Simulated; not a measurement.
Q: These are the eigenvalues of the occupied orbitals of an atom or ion with whole-number occupations (eV). All-electron calculation, Dirac Kohn-Sham, PBE, spin-unpolarised, spherical densities, point nucleus. Program: a radial shooting solver on a logarithmic mesh with Libxc functionals.

orbital  eigenvalue
1s1/2     -118068.2
2s1/2     -28081.16
2p1/2     -27465.70
2p3/2     -23912.27

Which element is it, and in what charge state? The configuration may be excited. Open shells, if any, are shared by 2j + 1.

A: Z = 90, thorium, charge +80: Th80+ in [Ne]. The list shows which subshells hold electrons but not how many an open one holds; the 1s level, -4338.9 hartree, gives Z - s = 93.2 by -(Z - s)^2/2, which with screening and relativity narrows Z to a few neighbours, and the depths of the outer levels then fix element, charge and occupations together.

Run time: the calculation behind this took 0.04 s of wall time on one thread (processor not recorded).
